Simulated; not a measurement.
All-electron atom: neutral protactinium in [Rn] 5f2 6d1 7s2. Method: scalar-relativistic Kohn-Sham, PBEsol, spin-polarised, spherical densities, finite nucleus; open shells are filled with parallel spins first (spin-orbit coupling, left out, can overturn this in heavy ions); Fermi nuclear charge, rms radius 5.6995 fm; hard spherical wall at 8 bohr; computed with a radial shooting solver on a logarithmic mesh with Libxc functionals.

Unscreened Slater integrals over Kohn-Sham orbitals (eV). They are taken over the spin-up orbitals.

integral     value
F0(6d,6d)   7.8802
F2(6d,6d)   4.1003
F4(6d,6d)   2.6930
F0(6d,5f)   9.6397
F2(6d,5f)   3.3411
F4(6d,5f)   1.8425
G1(6d,5f)   2.4771
G3(6d,5f)   1.7009
G5(6d,5f)   1.2395
F0(6d,7s)   6.9048
G2(6d,7s)   2.8315
F0(6d,6p)   9.4590
F2(6d,6p)   4.1737
G1(6d,6p)   4.2938
G3(6d,6p)   2.6738
F0(5f,5f)   15.687
F2(5f,5f)   7.5230
F4(5f,5f)   4.8151
F6(5f,5f)   3.5000
F0(5f,7s)   7.8130
G3(5f,7s)  0.69503
F0(5f,6p)   13.987
F2(5f,6p)   6.5457
G2(5f,6p)   4.9442
G4(5f,6p)   3.5318
F0(7s,7s)   6.3637
F0(7s,6p)   7.6976
G1(7s,6p)  0.76842
F0(6p,6p)   13.137
F2(6p,6p)   7.1638

Derived for the open shells (J is the average intra-shell exchange parameter used in DFT+U). 5f: F4/F2 = 0.640, F6/F2 = 0.465, J = (286 F2 + 195 F4 + 250 F6)/6435 = 0.6162 eV. 6d: Racah B = F2/49 - 5 F4/441 = 0.05315 eV, C = 35 F4/441 = 0.2137 eV, C/B = 4.02, F4/F2 = 0.657, J = (F2 + F4)/14 = 0.4852 eV.

Time and hardware: the calculation behind this took 0.44 s (wall time) on one thread (processor not recorded).
